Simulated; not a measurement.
`NC([SiH3])N[SiH3]` and `NC(F)[SiH3]` differ in one atom or group.

PBE0-D4/def2-TZVP geometries, multiplicity 1. Each molecule was computed in one conformer, which needn't be the lowest.

```tsv
property	`NC([SiH3])N[SiH3]`
size of the dipole moment (PBE/def2-TZVPP) / D	1.19
HOMO–LUMO gap (B3LYP/def2-TZVPP) / eV	6.30
LUMO energy (PBE0/def2-TZVPP) / eV	0.14
HOMO energy (PBE/def2-TZVPP) / eV	-5.29
LUMO energy (B3LYP/def2-TZVPP) / eV	-0.07
LUMO energy (ωB97M-V/def2-TZVPP) / eV	1.74
```

Task: Give the same properties after the change, and the shifts. (Estimate.)

Result: Computed: 
| property | `NC(F)[SiH3]` | shift |
| --- | --- | --- |
| size of the dipole moment (PBE/def2-TZVPP) / D | 1.28 | 0.09 |
| HOMO–LUMO gap (B3LYP/def2-TZVPP) / eV | 8.03 | 1.73 |
| LUMO energy (PBE0/def2-TZVPP) / eV | 0.54 | 0.40 |
| HOMO energy (PBE/def2-TZVPP) / eV | -6.49 | -1.20 |
| LUMO energy (B3LYP/def2-TZVPP) / eV | 0.28 | 0.35 |
| LUMO energy (ωB97M-V/def2-TZVPP) / eV | 2.09 | 0.35 |

With PBE0 the HOMO falls by 1.42 eV and the LUMO rises by 0.40 eV, so the gap widens by about 1.82 eV. PBE moves the HOMO by -1.20 eV and ωB97M-V by -1.52 eV. Dipoles are sizes alone; their direction can turn.

B3LYP here is the variant with VWN-RPA as its local correlation; programs differ in this.

Positive LUMOs are unbound, so they and the gaps depend on the basis.

Wall times of runs on species here (10 to 15 atoms): PBE0-D4/def2-TZVPP single point (2 runs), 4.2 to 8 s each on 2 threads, plus one NVIDIA H100 GPU for one of the runs; PBE0-D4/def2-TZVP vibrational analysis, 2.5 min on 2 threads. They ran on AMD EPYC 7R13 or Arm Neoverse V1. The hosts and some GPUs were shared with other jobs. The program was a development build.
